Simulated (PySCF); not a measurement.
CH$_{4}$OZn, charge +1, doublet (typed; the unrestricted solution is spin-contaminated), at a GFN2-xTB geometry (such geometries of metal compounds can be far from the true shape) (a state made from the parent by changing its charge; the spin is typed, not shown lowest), with bond 4-2 at 2.2 times its length.

Here is a job for PySCF.
```python
from pyscf import gto, scf

mol = gto.M(
    atom='''
Zn   -0.016078    0.023276    0.237250
C    -0.172056    1.601588   -1.115319
H    -0.941220    2.274750   -0.737553
H    -0.787519    0.366023   -3.084043
H     0.828400    2.035824   -1.140304
O     0.227740   -1.682999    0.293223
H     0.257393   -2.194353    1.116687
''',
    basis='def2-sv(p)',
    charge=1,
    spin=1,
    verbose=4,
)

mf = scf.UHF(mol)
mf.kernel()
mo_i, mo_e, stable_i, stable_e = mf.stability(internal=True, external=True, return_status=True, nroots=6, tol=1e-6)
print('internally stable:', stable_i, ' externally stable:', stable_e)
if not stable_i:
    umf = mf.copy()
    umf.scf_summary = {}
    umf.kernel(umf.make_rdm1(mo_i, mf.mo_occ))
```

Problem. What does this run give for the nuclear repulsion energy, Mulliken (on the basis functions themselves) charges in atom order, total energy, number of basis functions?

Solution. 
| Item | Value |
|---|---|
| nuclear repulsion energy | 166.1254 Eh |
| Mulliken (on the basis functions themselves) charges in atom order | Zn1 1.14, C2 -0.32, H3 0.28, H4 0.08, H5 0.28, O6 -0.85, H7 0.39 |
| total energy | -1892.0397 Eh |
| number of basis functions | 60 |

These values belong to the state on which the SCF converged, which isn't shown to be the lowest.
